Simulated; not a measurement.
Reactions of GaH$_{8}$NSi$_{2}$ (`[SiH3][NH][GaH][SiH3]`).

Computed with an electronic-structure code on PBE0-D4/def2-TZVP structures; ΔE is electronic, products minus reactants. CCSD(T)/CBS adds triple-zeta CCSD(T) − MP2 to the extrapolated MP2 energy (def2 sets, frozen cores). This one scheme is used for every species. DFT in def2-TZVPP. For Ga outer-core shells are correlated without core-valence functions, which leaves a few kJ/mol of doubt a bond. Scalar relativity is left out up to krypton. One conformer a species, not always the lowest.

```csv
reaction,HF/CBS(def2) (kcal/mol),r2SCAN-D4 (kcal/mol),ωB97X-V (kcal/mol),CCSD(T)/CBS(def2) (kcal/mol)
`[SiH3][NH][GaH][SiH3]` + `N[SiH2]S` → `[NH2][GaH][SiH3]` + `[SiH3]N[SiH2]S`,-0.4,-0.9,-1.0,-0.9
`[SiH3][NH][GaH][SiH3]` + `[AlH2][CH]1C[SiH2]1` → `[AlH2][C@@H]1[SiH2][C@H]1[SiH3]` + `[NH2][GaH][SiH3]`,12.7,9.6,9.6,9.5
`[SiH3][NH][GaH][SiH3]` + `O[SiH3]` → `O[SiH2][SiH3]` + `[NH2][GaH][SiH3]`,18.6,12.4,13.5,14.6
`[SiH3][NH][GaH][SiH3]` + H₂S → `[SiH3][GaH][SH]` + `N[SiH3]`,-10.8,-10.8,-9.7,-8.8
`[SiH3][NH][GaH][SiH3]` + BH₃ → `[SiH3][GaH2]` + `BN[SiH3]`,-18.3,-19.4,-18.8,-16.7
`[SiH3][NH][GaH][SiH3]` + `[CH3][AlH2]` → `[CH3][GaH][SiH3]` + `[AlH2][NH][SiH3]`,-8.6,-7.6,-7.7,-7.4
`[SiH3][NH][GaH][SiH3]` + `FBS` → `[F][GaH][SiH3]` + `[SiH3]NBS`,-6.2,-4.9,-5.6,-3.4
`[SiH3][NH][GaH][SiH3]` + `[F][AlH][SH]` → `[F][AlH][S][SiH3]` + `[NH2][GaH][SiH3]`,1.0,-2.3,-1.6,-1.4
`[SiH3][NH][GaH][SiH3]` + H₂ → `[SiH3][GaH2]` + `N[SiH3]`,5.7,12.7,10.9,13.9
`[SiH3][NH][GaH][SiH3]` + `C=C[Si](N)(O)Cl` → `C=C[Si](N)(Cl)O[SiH3]` + `[NH2][GaH][SiH3]`,-15.6,-12.6,-13.1,-12.7
```

Largest T1 diagnostic: 0.015, for `[NH2][GaH][SiH3]`.

Wall times of runs on species here (2 to 15 atoms): PBE0-D4/def2-TZVPP single point (25 runs), 0.05 to 6 s each on 2 to 4 threads, plus one NVIDIA H100 GPU for 2 of the runs; PBE0-D4/def2-TZVP vibrational analysis (20 runs), 0.15 s to 3.6 min each on 2 to 4 threads. They ran on various AMD EPYC, Arm Neoverse and Intel Xeon processors (where recorded). Some hosts and some GPUs were shared, so the times are rough. The program was a development build.
